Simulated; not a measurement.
Program: an electronic-structure code.

Input:

```yaml
crystal:
  periodic: [false, false, false]
  atoms:
    - { symbol: F, position_ang: [0.494751, -0.116899, -1.498274] }
    - { symbol: C, position_ang: [0.002349, -0.479189, -0.270741] }
    - { symbol: Se, position_ang: [-0.881276, 0.992854, 0.691023] }
    - { symbol: H, position_ang: [0.825265, -0.876863, 0.358018] }
    - { symbol: H, position_ang: [-0.788892, -1.25072, -0.387066] }
    - { symbol: H, position_ang: [0.389803, 1.666816, 1.060838] }
magnetization:
  spin_polarized: true
  initial_magnetization: 1
basis:
  gaussian: { orbitals: def2-SVP }
hamiltonian:
  xc: pbe
neb:
  order_check: false
  images: 7
  f_tol: 0.05
  max_iterations: 8
  initial_path: idpp
  final_atoms:
    - { symbol: F, position_ang: [0.6485007, -0.12698473, -1.43890345] }
    - { symbol: C, position_ang: [0.1409422, -0.48698447, -0.21682682] }
    - { symbol: Se, position_ang: [0.28860403, 0.92608505, 1.14479343] }
    - { symbol: H, position_ang: [0.71641144, -1.34170798, 0.19934435] }
    - { symbol: H, position_ang: [-0.92630283, -0.76989953, -0.32372929] }
    - { symbol: H, position_ang: [-0.82615554, 1.73549066, 0.58911977] }
```

Launched with:

```bash
$ dft run input.yaml --threads 1 --pin off --max-ram 2048MiB --backend cpu --events-out ev --progress --plain --runs-dir out
```

Does this input run?

The program refused the input.

```
Error: a molecule whose nuclei and cores have a total charge of 52 cannot have a net charge of 0 together with 1 unpaired electrons
```

Run time: the PBE/def2-SVP path search behind this (6 atoms in its input) lasted 0.03 s of wall time on one thread of Intel Xeon Platinum 8488C (Sapphire Rapids), with a peak memory of 0.053 GiB. The host was shared with other jobs. The program was a development build.
